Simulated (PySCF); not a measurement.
Species: C2H12GeOSi2.
Numbering: `[CH3:1][C@@H:2]([SiH3:3])[SiH2:4][O:5][GeH3:6]` (hydrogens: H7, H8, H9 on C1; H10 on C2; H11, H12, H13 on Si3; H14, H15 on Si4; H16, H17, H18 on Ge6)

A PySCF run (density fitting, gas phase, GFN2-xTB geometry) gave HOMO -7.89 eV, LUMO 0.13 eV, dipole 0.93 D and E = -2813.736 Eh.

Problem. Which of these levels was it?
A. PBE0/6-311G**
B. PBE0/pcSseg-1
C. PBE0/def2-SVPD

Solution. B. It is PBE0/pcSseg-1. All candidates on this geometry:

```
level and settings           kind  basis functions  SCF cycles      E (Eh)  HOMO (eV)  LUMO (eV)  dipole (D)
    PBE0/def2-SVPD  global hybrid              245          11  -2813.4467      -7.85      -0.11        0.92
     PBE0/6-311G**  global hybrid              222          13  -2814.0070      -7.83      -0.01        0.96
     PBE0/pcSseg-1  global hybrid              200          12  -2813.7356      -7.89       0.13        0.93
```

The nearest other candidate, by the summed differences of HOMO and LUMO, is PBE0/6-311G**: its HOMO differs by +0.06 eV and its LUMO by -0.14 eV. Cycle counts include a coarse-grid stage where the run had one. All basis functions are spherical, in the Pople sets too.

Shape of the structure used: `[CH3:1][C@@H:2]([SiH3:3])[SiH2:4][O:5][GeH3:6]`: C1–C2–Si4–O5 -59°, C2–Si4–O5–Ge6 -32°.

Time and hardware: 3 timed runs behind this (inputs of 18 atoms) took 31 to 41 s of wall time each, on one thread of AMD EPYC 7B13. Among them: PBE0/pcSseg-1 NMR shielding, 31 s; TDDFT PBE0/def2-SVPD, 41 s. Each time covers all that its run computed. The hosts were shared with other jobs.
